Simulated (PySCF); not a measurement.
A series of related compounds: `P1=C(C)C=CC=C1[SiH3]`, C₆H₉PSi; `P1=C(C)C=CC=C1C1CC1`, C₉H₁₁P; SMILES Cc1cccc(C(F)(F)F)p1, C₇H₆F₃P; `Cc1cccc(C)p1`, C₇H₉P; `C=Cc1cccc(C)p1`, C₈H₉P.

All values are calculated (PySCF 2.14): coordinates at the GFN2-xTB level, σ from GIAO-PBE0/pcSseg-1. Relativity neglected, fast rotation and ring inversion assumed for equivalent nuclei, isolated molecule, single conformer.

Referencing at the same level of theory: 31P (σ = 318.38 ppm) vs H3PO4.

Q: How does the 31P shift change along the series?

A: 
| compound | change | δ (ppm) | HOMO–LUMO gap (eV) |
| --- | --- | --- | --- |
| Cc1cccc([SiH3])p1 | CH3 replaced by SiH3 | 262.3 | 5.41 |
| Cc1cccc(C2CC2)p1 | CH3 replaced by cPr | 202.3 | 5.30 |
| Cc1cccc(C(F)(F)F)p1 | CH3 replaced by CF3 | 223.6 | 5.51 |
| Cc1cccc(C)p1 | base | 220.8 | 5.58 |
| C=Cc1cccc(C)p1 | CH3 replaced by vinyl | 237.3 | 4.96 |

Timing: 5 timed runs behind this (PBE0/pcSseg-1 NMR shielding; inputs of 17 to 21 atoms) took 28 s to 2.4 min of wall time each (median 96 s), on one thread (processor not recorded).
